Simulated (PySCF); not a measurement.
Ga(Me)3(NH3) (C₃H₁₂GaN), SMILES N.[CH3][Ga]([CH3])[CH3] (of its parts, which are bonded in the computed structure), neutral, multiplicity 1.

Geometry optimised at B3LYP-D3(BJ)/def2-SVP. The isomer is the one that the SMILES or the coordinates give; other isomers of the formula were not compared.

These are IEF-PCM-ωB97X/def2-SVP run with PySCF values and carry that method's errors.

The values are the electrostatic part of the solvation free energy, E(continuum) − E(gas) at the gas-phase geometry, in a cavity of scaled van der Waals radii (PySCF's table); cavitation and dispersion terms are not included. A continuum can't describe solvent molecules that bind to the metal. In vacuum the orbital gap is 11.69 eV. The dipole moment in vacuum is 4.64 D.

Computed values in water (ε = 78.36), ethanol (ε = 24.85), chloroform (ε = 4.71):
| solvent | ε | ΔG(elec) (kcal/mol) | dipole (D) | gap (eV) |
|---|---|---|---|---|
| water | 78.36 | -8.3 | 5.70 | 12.45 |
| ethanol | 24.85 | -7.9 | 5.64 | 12.44 |
| chloroform | 4.71 | -6.0 | 5.37 | 12.33 |
